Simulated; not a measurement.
As II, configuration [Ar] 3d8 4s2 4p4 (not the ground configuration).

Calculated with a radial shooting solver on a logarithmic mesh with Libxc functionals: scalar-relativistic Kohn-Sham, SCAN, spin-polarised, spherical densities, finite nucleus; open shells are filled with parallel spins first; meta-GGA in the generalised Kohn-Sham scheme; Fermi nuclear charge, rms radius 4.0968 fm.

Energy parts (hartree):
total: -2257.67956
kinetic: 2301.42242
electron-nucleus: -5406.34717
Hartree: 929.99362
exchange-correlation: -82.74844

Orbitals (lengths in bohr, moments of r in powers of bohr; r(max) is where P^2 peaks; r(90%) holds 90 % of the orbital's charge):
orbital	occ.	eigenvalue (hartree)	r(90%)	r(max)	<1/r>	<r^2>
1s up	1	-433.2625	0.0813	0.02974	33.46	0.002788
1s down	1	-433.2546	0.0813	0.02974	33.46	0.002788
2s up	1	-56.67092	0.313	0.1699	7.382	0.04841
2s down	1	-56.57103	0.313	0.1698	7.390	0.04830
2p up	3	-49.78010	0.289	0.1365	7.217	0.03851
2p down	3	-49.70152	0.289	0.1364	7.224	0.03840
3s up	1	-8.52173	0.871	0.5169	2.436	0.3951
3s down	1	-8.36806	0.874	0.5178	2.425	0.3973
3p up	3	-6.34854	0.914	0.5151	2.290	0.4218
3p down	3	-6.19268	0.918	0.5163	2.279	0.4249
3d up	5	-2.80283	1.02	0.4644	2.018	0.4832
3d down	3	-2.63693	1.04	0.4671	2.004	0.4923
4s up	1	-1.13294	2.52	1.481	0.7752	3.322
4s down	1	-1.02667	2.57	1.485	0.7632	3.432
4p up	3	-0.67565	3.00	1.685	0.6554	4.587
4p down	1	-0.58175	3.11	1.698	0.6374	4.896

The highest occupied level is 4p down at -15.830 eV. Spin moment in Bohr magnetons: 4. The spin density at the nucleus is 0.360 e/bohr^3 (1s -0.323, 2s -3.516, 3s 3.044, 4s 1.156). The density falls to 0.001 e/bohr^3 at r = 3.87 bohr. Summed over all electrons, <r^2> = 32.97 bohr^2, which gives a Langevin (diamagnetic) susceptibility term of -26.1 x 10^-6 cm^3/mol. The electron density at the nucleus is 3.6e+04 e/bohr^3 (large components only).

The run behind this took 0.5 s (wall time) on one thread (processor not recorded).
